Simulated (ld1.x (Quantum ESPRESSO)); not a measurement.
# PBE RRKJ dataset for Zn (Z = 30), scalar-relativistic all-electron reference.

```json
{
  "Element": "Zn (Z = 30)",
  "Generator": "ld1.x (Quantum ESPRESSO) 7.5",
  "Type": "norm-conserving RRKJ (Kleinman–Bylander form)",
  "Functional": "PBE",
  "Relativity": "scalar-relativistic",
  "Frozen core": "[Ne]",
  "Valence charge": "20",
  "Reference configuration": "3s2 3p6 3d10 4s1 4p0 (charge +1)",
  "Partial waves": "3p (bound): rc 0.85 bohr; 3d (bound): rc 1.25 bohr; 4f channel at 0.15 Ry: rc 1.30 bohr; 3s (bound): rc 0.95 bohr",
  "Local potential": "the s channel",
  "Core correction": "none"
}
```

Occupied shells without a wave of their own: 4s. They enter only through the test configuration that unscreens the potential.

All-electron outer shells of the reference configuration (PBE, scalar-relativistic, ld1.x):

```json
{"shell": "2p", "level (eV)": "-1013.55", "outermost node (bohr)": "–", "outermost maximum (bohr)": "0.15"}
{"shell": "3s", "level (eV)": "-138.90", "outermost node (bohr)": "0.28", "outermost maximum (bohr)": "0.59"}
{"shell": "3p", "level (eV)": "-93.08", "outermost node (bohr)": "0.25", "outermost maximum (bohr)": "0.59"}
{"shell": "3d", "level (eV)": "-19.76", "outermost node (bohr)": "–", "outermost maximum (bohr)": "0.57"}
{"shell": "4s", "level (eV)": "-14.00", "outermost node (bohr)": "0.84", "outermost maximum (bohr)": "1.99"}
{"shell": "4p", "level (eV)": "-7.78", "outermost node (bohr)": "0.91", "outermost maximum (bohr)": "2.55"}
```

Q: Is a potential produced?

A: No. ld1.x (Quantum ESPRESSO) 7.5 stopped with "compute_chi: n is too large": near the origin the numerical χ = (ε − T − V_loc)φ did not join its small-r series within 0.05 bohr.

Timing: the calculation behind this lasted 0.11 s of wall time on one thread (processor not recorded).
